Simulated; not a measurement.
Reactions of C$_{3}$H$_{8}$Ge (`C[CH]1[CH2][GeH2]1`).

Gas-phase electronic energies from the program, PBE0-D4/def2-TZVP geometries. CCSD(T)/CBS adds triple-zeta CCSD(T) − MP2 to the extrapolated MP2 energy (def2 sets, frozen cores). This one scheme is used for every species, atoms too. No spin–orbit coupling; open shells (•) take unrestricted orbitals. Spin–orbit coupling would lower the free atoms: a little for C; clearly for Ge. Bonds to Ge are less sure, by a few kJ/mol each and by 10 to 20 or more in all where they break to atoms, as the def2 sets lack core-valence functions. Scalar relativity is left out up to krypton. Each species was taken in one conformer, which may not be the lowest.

```
                                                                  reaction  CCSD(T)/CBS(def2) (eV)
               `C[CH]1[CH2][GeH2]1` + CH₃SH → `CSC` + `[CH2]1[CH2][GeH2]1`                    0.07
`C[CH]1[CH2][GeH2]1` + `OC1(F)C=C1` → `COC1(F)C=C1` + `[CH2]1[CH2][GeH2]1`                    0.50
           `C[CH]1[CH2][GeH2]1` → `[CH2]1[CH2][GeH2]1` + `[CH2]` (triplet)                    4.55
                                  `C[CH]1[CH2][GeH2]1` → 3 C• + Ge• + 8 H•                       ?
                   `C[CH]1[CH2][GeH2]1` + H₂S → `S[CH]1[CH2][GeH2]1` + CH₄                    0.01
                  `C[CH]1[CH2][GeH2]1` + HCl → `Cl[CH]1[CH2][GeH2]1` + CH₄                       ?
```

(1) Fill in the missing values. (Estimate.)

Largest T1 diagnostic: 0.011, for `S[CH]1[CH2][GeH2]1`.

## Answers

(1) Computed: `C[CH]1[CH2][GeH2]1` → 3 C• + Ge• + 8 H•: +44.72 eV; `C[CH]1[CH2][GeH2]1` + HCl → `Cl[CH]1[CH2][GeH2]1` + CH₄: +0.23 eV.

Wall-clock times of runs on species here (2 to 12 atoms): PBE0-D4/def2-TZVP vibrational analysis (9 runs), 1.5 s to 2.1 min each; PBE0-D4/def2-TZVP relaxation (12 runs), 0.6 to 28 s each. They ran on 2 to 4 threads of various AMD EPYC, Arm Neoverse and Intel Xeon processors (where recorded). Some hosts were shared, and the program was a development build.
